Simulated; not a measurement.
Reactions of C5H16N2Si (`CN(C)N[Si](C)(C)C`).

Gas-phase electronic energies from the program, PBE0-D4/def2-TZVP geometries. CBS: MP2 limit from def2 TZ/QZ plus the TZ coupled-cluster correction, frozen cores. This one scheme is used for every species, atoms too. For atomizations the MP2-based limit and the directly extrapolated one differ by several kJ/mol either way, and by 10 to 25 for some Ge, Se and Sn compounds, so smaller differences from it don't rank the levels. DFT in def2-TZVPP. No spin–orbit coupling; open shells (•) take unrestricted orbitals. Spin–orbit coupling would lower the free atoms: a little for C, Si. Bonds to Ge, Li, Se, Ti are less sure, by a few kJ/mol each and by 10 to 20 or more in all where they break to atoms, as the def2 sets lack core-valence functions. Scalar relativity is left out up to krypton. Each species was taken in one conformer, which may not be the lowest.

| reaction | CCSD(T)/CBS(def2) (kcal/mol) |
| --- | --- |
| `CN(C)N[Si](C)(C)C` + `C[SiH3]` → `C[Si](C)(C)C` + `CN(C)N[SiH3]` | 2.7 |
| `CN(C)N[Si](C)(C)C` + `C[NH][GeH3]` → `C[N]([GeH3])[Si](C)(C)C` + `CN(C)N` | -2.0 |
| `CN(C)N[Si](C)(C)C` + `Cl[Si](Cl)(Cl)[SeH]` → `C[Si](C)(C)[Se][Si](Cl)(Cl)Cl` + `CN(C)N` | -8.2 |
| `CN(C)N[Si](C)(C)C` + `[Li][OH]` → `[Li][O][Si](C)(C)C` + `CN(C)N` | -19.1 |
| `CN(C)N[Si](C)(C)C` + `[OH][Ti]([F])([F])[F]` → `C[Si](C)(C)[O][Ti]([F])([F])[F]` + `CN(C)N` | ? |
| `CN(C)N[Si](C)(C)C` + CH₄ → `C[Si](C)(C)C` + `CN(C)N` | ? |
| `CN(C)N[Si](C)(C)C` → 5 C• + 16 H• + 2 N• + Si• | 2157.4 |
| `CN(C)N[Si](C)(C)C` + H₂ → `C[SiH](C)C` + `CN(C)N` | 9.6 |

(1) Fill in the missing values. (Estimate.)

Largest T1 diagnostic: 0.023, for `[OH][Ti]([F])([F])[F]`.

Answers

(1) Computed: `CN(C)N[Si](C)(C)C` + `[OH][Ti]([F])([F])[F]` → `C[Si](C)(C)[O][Ti]([F])([F])[F]` + `CN(C)N`: -20.4 kcal/mol; `CN(C)N[Si](C)(C)C` + CH₄ → `C[Si](C)(C)C` + `CN(C)N`: +15.2 kcal/mol.

Wall-clock times of runs on species here (2 to 24 atoms): PBE0-D4/def2-TZVPP single point (16 runs), 0.05 to 16 s each on 2 to 5 threads, plus one NVIDIA H100 GPU for 6 of the runs; PBE0-D4/def2-TZVP vibrational analysis (9 runs), 0.15 s to 4.1 min each on 2 to 4 threads, plus one NVIDIA H100 GPU for one of the runs. They ran on various AMD EPYC, Arm Neoverse and Intel Xeon processors (where recorded). Some hosts and some GPUs were shared, and the program was a development build.
